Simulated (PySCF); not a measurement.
Work out the structure from these simulated measurements.

Formula: C6H13AlO.

- 1H NMR: chemical shifts (computed TMS as zero) by class: 4.16 (2 H), 1.47 (4 H), 1.31 (3 H), -0.09 (4 H) ppm [GIAO B3LYP/pcSseg-1]
- UV, first state: lowest singlet excitation: 5.40 eV (230 nm, f = 0.000) [TDDFT CAM-B3LYP/def2-SVPD]
- Triplet: lowest triplet excitation (Tamm–Dancoff): 5.12 eV [TDA CAM-B3LYP/def2-SVPD]
- NMR, other nuclei: isotropic shieldings of nuclei other than C and H, by class: 231 (1 O), 343 (1 Al) ppm [GIAO B3LYP/pcSseg-1]
- UV, strongest line: among the 10 lowest singlet transitions: S7 at 7.33 eV (169 nm, f = 0.092) [TDDFT CAM-B3LYP/def2-SVPD]
- Rotational structure: rotational constants A, B, C: 3.744, 0.887, 0.753 GHz [PBE0-D3(BJ)/def2-SVP]
- 13C NMR: chemical shifts (computed TMS as zero) by class: 64.4 (1 C), 30.2 (2 C), 24.6 (1 C), 4.2 (2 C) ppm [GIAO B3LYP/pcSseg-1]

Electronic properties: PySCF, gas phase, density fitting. Levels stand in brackets. The structure is a single PBE0-D3(BJ)/def2-SVP conformer in the gas phase; no vibrational or solvent corrections. Each NMR value is the plain mean over a class of atoms that symmetry, rotation or inversion makes alike.

Problem. Give a SMILES that accounts for the data.

Solution. Numbering: `[CH3:1][CH2:2][O:3][Al:4]1[CH2:5][CH2:6][CH2:7][CH2:8]1`. 6 carbons fall into 4 classes; from least to most shielded: chain sp3 carbon bound to oxygen [C2] (64.4 ppm), ring CH2 carbon [C6/C7] (30.2 ppm, 2 C), methyl carbon [C1] (24.6 ppm), ring CH2 carbon [C5/C8] (4.2 ppm, 2 C, up to 2.5 ppm apart in this geometry). Hydrogen classes from least to most shielded: 2 H on an sp3 carbon bound to oxygen, C2 (4.16 ppm), 4 H on 2 ring CH2 carbons, C6/C7 (1.47 ppm, a mean of values up to 1.3 ppm apart in this geometry), 3 H on a methyl carbon, C1 (1.31 ppm), 4 H on 2 ring CH2 carbons, C5/C8 (-0.09 ppm). The other shieldings belong to: 231 ppm, oxygen bonded to Al and C [O3]; 343 ppm, aluminium bonded to 2 C and O [Al4]. The optimised geometry has point group C1 and is an asymmetric top. Structure: `CC[O][Al]1[CH2]CC[CH2]1`. The assignments are read from this structure; whether some other isomer fits the data as well wasn't checked.

Wall times with 21 atoms in the input: B3LYP/pcSseg-1 NMR shielding, 64 s; TDDFT CAM-B3LYP/def2-SVPD, 5 min; PBE0-D3(BJ)/def2-SVP geometry optimisation, 6.4 min. They ran on one thread of Arm Neoverse N1. The times give a sense of scale, and aren't a controlled comparison. The hosts were shared with other jobs, which can slow a run.
